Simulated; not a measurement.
## Nudged elastic band run: H7NO2Si

Input:

```yaml
crystal:
  periodic: [false, false, false]
  atoms:
    - { symbol: Si, position_ang: [-0.185761, 0.435321, 0.058749] }
    - { symbol: "N", position_ang: [0.180061, 0.160765, 1.740048] }
    - { symbol: H, position_ang: [-0.575706, -0.025446, 2.406542] }
    - { symbol: H, position_ang: [0.892668, 0.752504, 2.176318] }
    - { symbol: H, position_ang: [1.091255, 0.94446, -0.529418] }
    - { symbol: O, position_ang: [-1.370372, 1.563528, -0.298284] }
    - { symbol: H, position_ang: [-2.227374, 1.161692, -0.526122] }
    - { symbol: O, position_ang: [-0.774955, -0.996947, -0.588469] }
    - { symbol: H, position_ang: [-0.349835, -1.787931, -0.210998] }
    - { symbol: H, position_ang: [0.929899, -3.083114, 1.560946] }
    - { symbol: H, position_ang: [0.83712, -2.323432, 1.674888] }
basis:
  gaussian: { orbitals: def2-SVP }
hamiltonian:
  xc: pbe
neb:
  order_check: false
  images: 7
  f_tol: 0.03
  max_iterations: 60
  final_atoms:
    - { symbol: Si, position_ang: [0.19626389, -0.44897124, -0.89422088] }
    - { symbol: "N", position_ang: [-0.15665058, 0.14400767, 2.77441455] }
    - { symbol: H, position_ang: [-0.97855859, -0.12918666, 3.33059069] }
    - { symbol: H, position_ang: [0.24649811, 0.9670839, 3.24321406] }
    - { symbol: H, position_ang: [1.02807541, 0.21202964, -1.94881366] }
    - { symbol: O, position_ang: [-0.52672635, 0.66679918, 0.09577843] }
    - { symbol: H, position_ang: [-0.44457585, 0.48315666, 1.0826936] }
    - { symbol: O, position_ang: [-0.902788, -1.35069423, -1.79502704] }
    - { symbol: H, position_ang: [-1.6059029, -1.76518282, -1.2654364] }
    - { symbol: H, position_ang: [1.05950676, -1.36445, -0.04269302] }
    - { symbol: H, position_ang: [0.53185809, -0.6131921, 2.88369967] }
  initial_path:
    images:
      - { positions_ang: [[-0.185761, 0.435321, 0.058749], [0.180061, 0.160765, 1.740048], [-0.575706, -0.025446, 2.406542], [0.892668, 0.752504, 2.176318], [1.091255, 0.94446, -0.529418], [-1.370372, 1.563528, -0.298284], [-2.227374, 1.161692, -0.526122], [-0.774955, -0.996947, -0.588469], [-0.349835, -1.787931, -0.210998], [0.929899, -3.083114, 1.560946], [0.83712, -2.323432, 1.674888]] }
      - { positions_ang: [[-0.15443194, 0.33572917, 0.04581022], [0.1504389, 0.10806698, 1.8479895], [-0.62217306, -0.12131982, 2.48867072], [0.9055816, 0.63097769, 2.2987487], [1.13919193, 0.74890474, -0.53482783], [-1.27325922, 1.5137241, -0.33583164], [-2.15324056, 1.13869291, -0.55203138], [-0.77560751, -1.08950294, -0.58378717], [-0.55038893, -1.81517519, -0.10719119], [0.94475343, -2.63842457, 1.28327465], [0.83613535, -2.01027307, 1.61337543]] }
      - { positions_ang: [[-0.12310287, 0.23613734, 0.03287144], [0.1208168, 0.05536895, 1.95593099], [-0.66864012, -0.21719364, 2.57079944], [0.9184952, 0.50945139, 2.42117941], [1.18712887, 0.55334948, -0.54023767], [-1.17614643, 1.4639202, -0.37337928], [-2.07910711, 1.11569381, -0.57794077], [-0.77626001, -1.18205888, -0.57910534], [-0.75094287, -1.84241937, -0.00338438], [0.95960786, -2.19373515, 1.00560329], [0.83515069, -1.69711413, 1.55186286]] }
      - { positions_ang: [[-0.09177381, 0.13654552, 0.01993266], [0.0911947, 0.00267093, 2.06387249], [-0.71510718, -0.31306747, 2.65292817], [0.9314088, 0.38792508, 2.54361011], [1.2350658, 0.35779422, -0.5456475], [-1.07903365, 1.4141163, -0.41092692], [-2.00497367, 1.09269472, -0.60385015], [-0.77691252, -1.27461482, -0.57442351], [-0.9514968, -1.86966356, 0.10042243], [0.97446229, -1.74904572, 0.72793194], [0.83416604, -1.3839552, 1.49035029]] }
      - { positions_ang: [[-0.06044475, 0.03695369, 0.00699388], [0.0615726, -0.0500271, 2.17181399], [-0.76157424, -0.40894129, 2.73505689], [0.9443224, 0.26639877, 2.66604082], [1.28300273, 0.16223896, -0.55105734], [-0.98192086, 1.3643124, -0.44847455], [-1.93084023, 1.06969563, -0.62975953], [-0.77756502, -1.36717076, -0.56974168], [-1.15205074, -1.89690774, 0.20422924], [0.98931672, -1.30435629, 0.45026059], [0.83318139, -1.07079627, 1.42883772]] }
      - { positions_ang: [[0.00373241, -0.08452754, -0.21830981], [0.00701681, -0.00151841, 2.32246413], [-0.81582033, -0.33900263, 2.88394034], [0.76986632, 0.44157006, 2.81033413], [1.2192709, 0.17468663, -0.90049642], [-0.86812223, 1.18993409, -0.31241131], [-1.55927413, 0.92306088, -0.20164625], [-0.80887077, -1.36305162, -0.87606302], [-1.26551378, -1.86397651, -0.16318717], [1.00686423, -1.31937972, 0.32702219], [0.75785056, -0.95639522, 1.79255321]] }
      - { positions_ang: [[0.06790957, -0.20600877, -0.4436135], [-0.04753899, 0.04699028, 2.47311427], [-0.87006641, -0.26906397, 3.03282379], [0.59541025, 0.61674134, 2.95462744], [1.15553907, 0.1871343, -1.2499355], [-0.75432361, 1.01555579, -0.17634806], [-1.18770804, 0.77642614, 0.22646703], [-0.84017651, -1.35893249, -1.18238436], [-1.37897682, -1.83104528, -0.53060358], [1.02441174, -1.33440314, 0.20378378], [0.68251974, -0.84199418, 2.15626869]] }
      - { positions_ang: [[0.13208673, -0.32749, -0.66891719], [-0.10209479, 0.09549898, 2.62376441], [-0.9243125, -0.19912532, 3.18170724], [0.42095418, 0.79191262, 3.09892075], [1.09180724, 0.19958197, -1.59937458], [-0.64052498, 0.84117749, -0.04028482], [-0.81614194, 0.6297914, 0.65458031], [-0.87148225, -1.35481336, -1.4887057], [-1.49243986, -1.79811405, -0.89801999], [1.04195925, -1.34942657, 0.08054538], [0.60718892, -0.72759314, 2.51998418]] }
      - { positions_ang: [[0.19626389, -0.44897124, -0.89422088], [-0.15665058, 0.14400767, 2.77441455], [-0.97855859, -0.12918666, 3.33059069], [0.24649811, 0.9670839, 3.24321406], [1.02807541, 0.21202964, -1.94881366], [-0.52672635, 0.66679918, 0.09577843], [-0.44457585, 0.48315666, 1.0826936], [-0.902788, -1.35069423, -1.79502704], [-1.6059029, -1.76518282, -1.2654364], [1.05950676, -1.36445, -0.04269302], [0.53185809, -0.6131921, 2.88369967]] }
```

Command:

```bash
$ dft run input.yaml --threads 2 --pin off --max-ram 3072MiB --backend cpu --events-out ev --progress --plain --runs-dir out
```

Output, in part (warnings, iteration lines, the closing report on the highest movable image, with atoms numbered from 0):

```
NEB end point (image 0): max|allowed force component| = 1.616e-2 eV/Å (the criterion of neb.relax_end_points is 1.000e-2)
NEB end point (image 8): max|allowed force component| = 2.108e-2 eV/Å (the criterion of neb.relax_end_points is 1.000e-2)
NEB iter   1: max|band force component| = 4.420e1 eV/Å  barrier→ = 9.8285 eV  barrier← = 9.8329 eV  Δτ_max = 0.2000 Å  (239 SCF iters)
NEB iter   2: max|band force component| = 4.668e0 eV/Å  barrier→ = 2.5500 eV  barrier← = 2.5545 eV  Δτ_max = 0.2000 Å  (220 SCF iters)
NEB iter   3: max|band force component| = 2.346e0 eV/Å  barrier→ = 2.5528 eV  barrier← = 2.5572 eV  Δτ_max = 0.2000 Å  (211 SCF iters)
NEB iter   4: max|band force component| = 1.441e0 eV/Å  barrier→ = 2.0723 eV  barrier← = 2.0767 eV  Δτ_max = 0.2000 Å  (210 SCF iters)
NEB iter   5: max|band force component| = 4.985e0 eV/Å  barrier→ = 1.8392 eV  barrier← = 1.8436 eV  Δτ_max = 0.0992 Å  (205 SCF iters)
NEB iter   6: max|band force component| = 1.167e0 eV/Å  barrier→ = 1.6740 eV  barrier← = 1.6784 eV  Δτ_max = 0.1936 Å  (195 SCF iters)
NEB iter   7: max|band force component| = 8.627e-1 eV/Å  barrier→ = 1.3300 eV  barrier← = 1.3344 eV  Δτ_max = 0.1928 Å  (201 SCF iters)
NEB iter   8: max|band force component| = 3.939e0 eV/Å  barrier→ = 1.3958 eV  barrier← = 1.4002 eV  Δτ_max = 0.0989 Å  (198 SCF iters)
NEB iter   9: max|band force component| = 1.128e0 eV/Å  barrier→ = 1.3200 eV  barrier← = 1.3245 eV  CI = image 3  Δτ_max = 0.1991 Å  (197 SCF iters)
NEB iter  10: max|band force component| = 9.045e-1 eV/Å  barrier→ = 1.6407 eV  barrier← = 1.6452 eV  CI = image 3  Δτ_max = 0.2000 Å  (199 SCF iters)
NEB iter  11: max|band force component| = 6.939e-1 eV/Å  barrier→ = 1.7308 eV  barrier← = 1.7352 eV  CI = image 3  Δτ_max = 0.2000 Å  (212 SCF iters)
NEB iter  12: max|band force component| = 5.738e-1 eV/Å  barrier→ = 1.6876 eV  barrier← = 1.6920 eV  CI = image 3  Δτ_max = 0.2000 Å  (211 SCF iters)
NEB iter  13: max|band force component| = 5.373e-1 eV/Å  barrier→ = 1.6713 eV  barrier← = 1.6757 eV  CI = image 3  Δτ_max = 0.2000 Å  (191 SCF iters)
NEB iter  14: max|band force component| = 6.690e-1 eV/Å  barrier→ = 1.6624 eV  barrier← = 1.6668 eV  CI = image 3  Δτ_max = 0.0998 Å  (195 SCF iters)
NEB iter  15: max|band force component| = 6.942e-1 eV/Å  barrier→ = 1.6574 eV  barrier← = 1.6618 eV  CI = image 3  Δτ_max = 0.0502 Å  (188 SCF iters)
NEB iter  16: max|band force component| = 5.593e-1 eV/Å  barrier→ = 1.6511 eV  barrier← = 1.6555 eV  CI = image 3  Δτ_max = 0.0503 Å  (192 SCF iters)
NEB iter  17: max|band force component| = 2.773e-1 eV/Å  barrier→ = 1.6457 eV  barrier← = 1.6502 eV  CI = image 3  Δτ_max = 0.1005 Å  (194 SCF iters)
NEB iter  18: max|band force component| = 2.063e-1 eV/Å  barrier→ = 1.6421 eV  barrier← = 1.6465 eV  CI = image 3  Δτ_max = 0.1006 Å  (188 SCF iters)
NEB iter  19: max|band force component| = 1.894e-1 eV/Å  barrier→ = 1.6400 eV  barrier← = 1.6444 eV  CI = image 3  Δτ_max = 0.1002 Å  (196 SCF iters)
NEB iter  20: max|band force component| = 1.584e-1 eV/Å  barrier→ = 1.6403 eV  barrier← = 1.6447 eV  CI = image 3  Δτ_max = 0.1006 Å  (197 SCF iters)
NEB iter  21: max|band force component| = 1.704e-1 eV/Å  barrier→ = 1.6389 eV  barrier← = 1.6434 eV  CI = image 3  Δτ_max = 0.0502 Å  (196 SCF iters)
NEB iter  22: max|band force component| = 1.322e-1 eV/Å  barrier→ = 1.6387 eV  barrier← = 1.6431 eV  CI = image 3  Δτ_max = 0.0502 Å  (195 SCF iters)
NEB iter  23: max|band force component| = 7.149e-2 eV/Å  barrier→ = 1.6386 eV  barrier← = 1.6430 eV  CI = image 3  Δτ_max = 0.0502 Å  (197 SCF iters)
NEB iter  24: max|band force component| = 9.275e-2 eV/Å  barrier→ = 1.6385 eV  barrier← = 1.6429 eV  CI = image 3  Δτ_max = 0.0250 Å  (187 SCF iters)
NEB iter  25: max|band force component| = 5.065e-2 eV/Å  barrier→ = 1.6385 eV  barrier← = 1.6429 eV  CI = image 3  Δτ_max = 0.0499 Å  (179 SCF iters)
NEB iter  26: max|band force component| = 4.185e-2 eV/Å  barrier→ = 1.6384 eV  barrier← = 1.6429 eV  CI = image 3  Δτ_max = 0.0502 Å  (174 SCF iters)
NEB iter  27: max|band force component| = 9.264e-2 eV/Å  barrier→ = 1.6384 eV  barrier← = 1.6429 eV  CI = image 3  Δτ_max = 0.0250 Å  (173 SCF iters)
NEB iter  28: max|band force component| = 7.496e-2 eV/Å  barrier→ = 1.6384 eV  barrier← = 1.6429 eV  CI = image 3  Δτ_max = 0.0251 Å  (166 SCF iters)
NEB iter  29: max|band force component| = 1.378e-1 eV/Å  barrier→ = 1.6384 eV  barrier← = 1.6429 eV  CI = image 3  Δτ_max = 0.0125 Å  (164 SCF iters)
NEB iter  30: max|band force component| = 2.911e-2 eV/Å  barrier→ = 1.6384 eV  barrier← = 1.6429 eV  CI = image 3  Δτ_max = 0.0000 Å  (354 SCF iters)
Total energy: -13559.08751142 eV, -498.2872753650 hartree
Atom 0 at    -0.021359    -0.140681     0.080865 Å, force    -0.000796    -0.000944    -0.000411 eV/Å
Atom 1 at     0.211570    -0.060708     1.976884 Å, force     0.002309    -0.001629    -0.000405 eV/Å
Atom 2 at    -0.607778    -0.376827     2.513824 Å, force    -0.000335     0.000156     0.000010 eV/Å
Atom 3 at     0.579336     0.810252     2.388463 Å, force    -0.000280     0.000265     0.000311 eV/Å
Atom 4 at     1.296841     0.235754    -0.509267 Å, force     0.000069    -0.000465     0.000049 eV/Å
Atom 5 at    -0.868633     1.298112    -0.216310 Å, force     0.000149    -0.000155     0.000426 eV/Å
Atom 6 at    -1.827852     1.152831    -0.295329 Å, force    -0.000364     0.000209    -0.000185 eV/Å
Atom 7 at    -1.198924    -1.232051    -0.438900 Å, force    -0.000088    -0.000351    -0.000677 eV/Å
Atom 8 at    -0.862022    -2.141020    -0.326006 Å, force     0.000089     0.000998     0.000155 eV/Å
Atom 9 at     0.907034    -1.707790     0.663368 Å, force     0.000431     0.000258    -0.000302 eV/Å
Atom 10 at     0.838788    -1.036471     1.626607 Å, force    -0.001184     0.001656     0.001029 eV/Å
Dipole moment:    -0.183970    -0.013828     0.671192 e Å
```

The forces met the threshold. The profile has 2 maxima (images 3, 6) with wells between them (image 5): this band takes more than one step, which may be the mechanism or a detour left from its start path. Neighbouring images differ by up to 1.4 eV, so the band resolves the path poorly. A vibrational analysis at the climbing image gives one clearly imaginary mode, 1124i cm⁻¹: a first-order saddle point. The orbitals stay closed-shell, which can raise the energy where a bond breaks towards radicals; this wasn't checked here.

Final band (atoms are numbered from 1 in the order of the input):

```csv
image,path coordinate (Å),energy (eV),Si1–N2 (Å),H10–H11 (Å),Si1–H10 (Å)
0,0.00,0.00,1.74,0.77,3.99
1,1.08,0.02,1.74,0.77,3.64
2,2.17,0.27,1.75,0.78,2.78
3,3.25,1.64,1.91,1.18,1.91
4,5.18,0.45,2.16,2.27,1.54
5,7.11,0.30,2.73,3.34,1.50
6,9.04,0.44,3.47,3.76,1.50
7,10.98,0.04,3.61,3.14,1.52
8,12.91,0.00,3.73,3.07,1.52
```

Time of the run: 4.9 min on 2 threads of Arm Neoverse V1 (shared host), peak memory 0.13 GiB.
